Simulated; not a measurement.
Input (wB97X/def2-TZVPD):

Input:
```yaml
crystal:
  periodic: [false, false, false]
  atoms:
    - {symbol: In, position_ang: [-0.00000000, -0.00000000, -0.03825785]}
    - {symbol: H, position_ang: [0.00000000, 0.00000000, 1.87463450]}
basis:
  gaussian:
    orbitals: def2-TZVPD
hamiltonian:
  xc: {name: wB97X}
```

Output:

```
WARN dft: RAYON_NUM_THREADS=1 ignored (pool sized by the plan → 1); use --threads N
Functional definition: wB97X
integrals: 0.02 GiB planned
529 factors; their error is unknown
integrals: 0.05 GiB planned
169 factors; integrals over basis functions are off by at most 4.8e-5 eV
mean field: 0.19 GiB planned
mean field evaluation 1: about -5189.9910 eV, gradient 1.0e1 eV
mean field evaluation 2: about -5190.4860 eV, gradient 4.8e0 eV
mean field evaluation 4: about -5190.5367 eV, gradient 2.4e-1 eV
mean field evaluation 8: about -5190.5567 eV, gradient 3.5e-2 eV
mean field evaluation 16: about -5190.5567 eV, gradient 8.0e-6 eV
mean field -5190.55672256 eV, -190.7494412683 hartree, gradient 8.0e-6 eV, S^2 0.000000; 0 other end points of the search recorded, 0 dependent functions left out
reference -5190.55668892 eV, -190.7494400323 hartree; 11, 11 occupied and 54, 54 virtual orbitals, 529 factors
Total energy: -5190.55668892 eV, -190.7494400323 hartree
```
